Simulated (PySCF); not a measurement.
Isomers of C3H10SSi2.

All values: PBE0/def2-SVPD (PySCF) at PBE0-D3(BJ)/def2-SVP geometries, gas phase, one conformer each. Core orbitals are frozen in the response; Δα² is half the sum of the squared differences of the principal polarisabilities.

Problem. Rank by mean static polarisability, lowest first.
A. `[CH3:1][S:2][SiH2:3]/[CH:4]=[CH:5]\[SiH3:6]` with C1–S2–Si3–C4 -61°, S2–Si3–C4–C5 107°
B. `[CH2:1]=[CH:2][SiH2:3][S:4][SiH2:5][CH3:6]` with C1–C2–Si3–S4 -117°, C2–Si3–S4–Si5 -170°, Si3–S4–Si5–C6 -174°
C. `[SiH3:1][S:2][SiH2:3][CH:4]1[CH2:5][CH2:6]1` with Si1–S2–Si3–C4 -176°, S2–Si3–C4–C5 145°

Solution. C (16.60 Å³), A (16.92 Å³), B (17.23 Å³).

Problem. Rank by dipole moment, lowest first.
A. `[CH2:1]=[C:2]([CH3:3])[SiH2:4][S:5][SiH3:6]` with C1–C2–Si4–S5 122°, C2–Si4–S5–Si6 158°
B. `[CH2:1]=[CH:2][CH2:3][SiH2:4][S:5][SiH3:6]` with C1–C2–C3–Si4 -101°, C2–C3–Si4–S5 -174°, C3–Si4–S5–Si6 -177°
C. `[CH2:1]=[CH:2][SiH2:3][S:4][SiH2:5][CH3:6]` with C1–C2–Si3–S4 -117°, C2–Si3–S4–Si5 -170°, Si3–S4–Si5–C6 -174°
D. `[CH3:1][S:2][SiH2:3]/[CH:4]=[CH:5]\[SiH3:6]` with C1–S2–Si3–C4 -61°, S2–Si3–C4–C5 107°

Solution. C (0.27 D), B (0.80 D), A (1.15 D), D (1.54 D).

All values together:

| SMILES | μ (D) | HOMO (eV) | LUMO (eV) | α (Å³) | Δα (Å³) | ΔSCF removal energy (eV) |
| --- | --- | --- | --- | --- | --- | --- |
| C=C(C)[SiH2]S[SiH3] | 1.15 | -7.35 | -0.71 | 17.15 | 7.82 | 9.23 |
| C=CC[SiH2]S[SiH3] | 0.80 | -7.34 | -0.36 | 17.41 | 8.93 | 8.97 |
| C=C[SiH2]S[SiH2]C | 0.27 | -7.20 | -0.80 | 17.23 | 9.10 | 9.05 |
| CS[SiH2]/C=C/[SiH3] | 1.49 | -6.91 | -1.25 | 17.44 | 7.08 | 8.82 |
| [SiH3]S[SiH2]C1CC1 | 1.29 | -7.32 | -0.18 | 16.60 | 7.44 | 9.21 |
| CS[SiH2]/C=C\[SiH3] | 1.54 | -6.91 | -1.42 | 16.92 | 5.47 | 8.81 |

Conformers: `[CH2:1]=[C:2]([CH3:3])[SiH2:4][S:5][SiH3:6]` with C1–C2–Si4–S5 122°, C2–Si4–S5–Si6 158°; `[CH2:1]=[CH:2][CH2:3][SiH2:4][S:5][SiH3:6]` with C1–C2–C3–Si4 -101°, C2–C3–Si4–S5 -174°, C3–Si4–S5–Si6 -177°; `[CH2:1]=[CH:2][SiH2:3][S:4][SiH2:5][CH3:6]` with C1–C2–Si3–S4 -117°, C2–Si3–S4–Si5 -170°, Si3–S4–Si5–C6 -174°; `[CH3:1][S:2][SiH2:3]/[CH:4]=[CH:5]/[SiH3:6]` with C1–S2–Si3–C4 60°, S2–Si3–C4–C5 -110°; `[SiH3:1][S:2][SiH2:3][CH:4]1[CH2:5][CH2:6]1` with Si1–S2–Si3–C4 -176°, S2–Si3–C4–C5 145°; `[CH3:1][S:2][SiH2:3]/[CH:4]=[CH:5]\[SiH3:6]` with C1–S2–Si3–C4 -61°, S2–Si3–C4–C5 107°.

Run times: 6 timed runs behind this (TDDFT PBE0/def2-SVPD; inputs of 16 atoms) needed 1.9 to 2.7 min of wall time each (median 2.3 min), on one thread (processor not recorded).
